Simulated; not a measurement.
Two structures, one formula

The two ends of one reaction step of CH$_{8}$AlNO, closed shell (PBE0-D4/def2-TZVP).

A:

| atom | x (Å) | y (Å) | z (Å) |
| --- | --- | --- | --- |
| Al1 | 0.2775 | -0.0448 | -0.4747 |
| O2 | 1.7810 | 0.7531 | -0.5687 |
| C3 | -0.0951 | -1.4722 | 0.7959 |
| N4 | -0.9106 | 0.4661 | -1.6761 |
| H5 | 0.1053 | 2.0087 | 1.3564 |
| H6 | -0.5892 | 1.8052 | 1.5486 |
| H7 | 2.5261 | 0.5283 | -0.0161 |
| H8 | 0.2635 | -1.2245 | 1.7991 |
| H9 | 0.3977 | -2.4044 | 0.5023 |
| H10 | -1.1658 | -1.6816 | 0.8690 |
| H11 | -1.8392 | 0.0895 | -1.7646 |
| H12 | -0.7514 | 1.1765 | -2.3713 |

B:

```xyz
12
angstrom
Al -0.4334 0.4337 0.0736
O 1.5608 0.9637 0.0084
C -0.1632 -1.3582 0.8465
N -1.0772 0.4938 -1.5907
H 1.6872 1.6973 0.6210
H -0.7766 1.7074 0.9918
H 2.1451 0.2494 0.2852
H 0.3808 -1.3400 1.7976
H 0.3817 -2.0283 0.1704
H -1.1225 -1.8446 1.0505
H -1.1407 -0.2920 -2.2164
H -1.4422 1.3180 -2.0382
```

Program: an electronic-structure code. Basis: def2-TZVPP. Cores are frozen in the correlated methods. B3LYP uses VWN-RPA correlation.

(1) Which structure is lower at CCSD(T), and by how much? (To be estimated.)

The T1 diagnostic stays at or below 0.011.

Results:

(1) The calculation gives: A, by 13.72 kcal/mol (electronic energy, against the other). By their contacts, A is a complex of CH₆AlNO ([CH3][Al]([NH2])[OH]) + H₂ and B is CH₈AlNO ([CH3][AlH]([NH2])[OH2]).

All methods give the same order:

```
      method  E(B) − E(A) (kcal/mol)
       SPW92                    9.70
      PBE-D4                   13.68
     BLYP-D4                   16.66
   r2SCAN-D4                   14.44
      B97M-V                   11.15
     PBE0-D4                   12.36
    B3LYP-D4                   15.25
  r2SCAN0-D4                   13.24
    BHLYP-D4                   13.77
CAM-B3LYP-D4                   14.16
     wB97X-V                   13.26
     wB97M-V                   13.48
      B2PLYP                   15.33
    PBE-QIDH                   12.70
  RPA on PBE                   13.78
          HF                   13.41
         MP2                   15.32
        CCSD                   13.52
     CCSD(T)                   13.72
```

Labels in which every atom is bracketed show which atoms are joined, not bond orders.

For scale, one of the runs: CCSD(T)/def2-TZVPP, 247 basis functions, launched by `dft run in.yaml --threads 4 --pin off --events-out ev --progress --plain --max-ram 9574MiB`. Hardware: 4 CPU threads of an Arm Neoverse V2, shared host. Wall time 100 s; peak host memory 5.1 GiB.
